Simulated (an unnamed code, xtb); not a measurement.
One start relaxed at several levels (xtb for GFN2-xTB, else the unnamed code in def2-TZVP; the unnamed code runs restricted): C2H8OSi, drawn as CO[SiH2]C.

```xyz
12

O     -0.8273     0.7881     0.0190
Si     0.4409    -0.3881    -0.0420
C      0.2317    -1.5936     1.3670
C     -0.6542     1.6865    -1.0478
H      1.7469     0.2770     0.0844
H      0.3818    -1.1223    -1.3153
H      1.0434    -2.3488     1.3304
H      0.2781    -1.0467     2.3311
H     -0.7506    -2.1011     1.2762
H     -0.7322     1.1710    -2.0319
H      0.3093     2.2386    -0.9640
H     -1.4678     2.4393    -1.0070
```
Charge 0, spin multiplicity 1.

Bonds are judged by distance (1.2 times the sum of covalent radii, 1.32 for bridging hydrogen, 1.5 where pieces are held stiffly; atoms across a flat four-ring of two O, N, S or halogen bridges, and doubly bridged s-block atoms, are not joined).

```csv
level,first stationary point,lowering from it (kcal/mol),final structure,point group,C–O bonds (Å),C–Si bonds (Å),O–Si bonds (Å),lowest mode (cm⁻¹),"rough cost (core-s, shared machine)"
GFN2-xTB,minimum,0.0,same bonds,Cs,1.393,1.887,1.624,87,-
PBE,minimum,0.0,same bonds,Cs,1.424,1.867,1.665,80,300
PBE0,minimum,0.0,same bonds,Cs,[?],[?],[?],80,300
```

Estimate the withheld PBE0 entries.


- PBE0, C–O bonds (Å): 1.407
- PBE0, C–Si bonds (Å): 1.856
- PBE0, O–Si bonds (Å): 1.646

GFN2-xTB: Another start of this set ends 2.31 kcal/mol lower at this level (CC[SiH2]O; C1).
PBE: Another start of this set ends 22.2 kcal/mol lower at this level (C[SiH](C)O; Cs).
PBE0: Another start of this set ends 22.6 kcal/mol lower at this level (C[SiH](C)O; Cs).
